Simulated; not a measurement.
Reaction (redistribution): `BB[SiH2]O` + `CO[SiH](O)F` → `BO[SiH](O)F` + `CB[SiH2]O`

Calculated with an electronic-structure code (gas phase, PBE0-D4/def2-TZVP geometries, no zero-point term in ΔE). CBS: MP2 limit from def2 TZ/QZ plus the TZ coupled-cluster correction, frozen cores. DFT in def2-TZVPP. B3LYP here is the variant with VWN-RPA as its local correlation; programs differ in this. HSE06 is defined as in plane-wave codes. One conformer a species, not always the lowest. Close contacts that the SMILES don't draw, and that count in the energies: H···B 1.34 Å in `BB[SiH2]O`.

| level | ΔE (eV) | difference from CCSD(T)/CBS |
| --- | --- | --- |
| B3LYP-D4 | -2.24 | -0.13 |
| HSE06-D4 | -1.95 | 0.16 |
| CAM-B3LYP-D4 | -2.29 | -0.18 |
| B2PLYP | -2.24 | -0.13 |
| PBE-QIDH | -2.08 | 0.03 |
| revPBE | -1.90 | 0.21 |
| B3LYP | -2.27 | -0.16 |
| r2SCAN0 | -2.06 | 0.05 |
| MP2/def2-TZVPP | -2.11 | 0.00 |
| MP2/CBS(def2) | -2.06 | 0.05 |
| CCSD(T)/CBS | -2.11 | 0 |

Largest T1 diagnostic among the species: 0.013.

In def2-TZVPP, CCSD(T) changes the Hartree–Fock value by +0.83 eV (the triples alone add +0.13 eV) and MP2 changes it by +0.88 eV. From r2SCAN to r2SCAN0 (25 % exact exchange), in def2-TZVPP and without D4, ΔE moves by −0.09 eV. Leaving LDA and LC-ωPBE aside and taking each functional with its dispersion term where it has one, the values, not all of them listed here, spread over 0.67 eV, from BHLYP-D4 to PBE-D4. LDA lies +0.25 eV from PBE without D4.

CCSD(T)/CBS has its own doubt, a few kJ/mol and more with outer-core shells, so smaller differences from it don't rank the levels.

Wall-clock times of runs on species here (9 to 11 atoms): HSE06-D4/def2-TZVPP single point, 2.6 s on 4 threads; PBE0-D4/def2-TZVPP single point (4 runs), 2.2 to 3.1 s each on 2 to 4 threads; B3LYP-D4/def2-TZVPP single point (4 runs), 3.3 to 4.9 s each on 2 to 4 threads; CCSD(T)/def2-TZVPP single point (4 runs), 65 s to 6.2 min each on 2 to 4 threads. The processor was Arm Neoverse V2 (where recorded). Some hosts were shared, so the times are rough. The program was a development build.
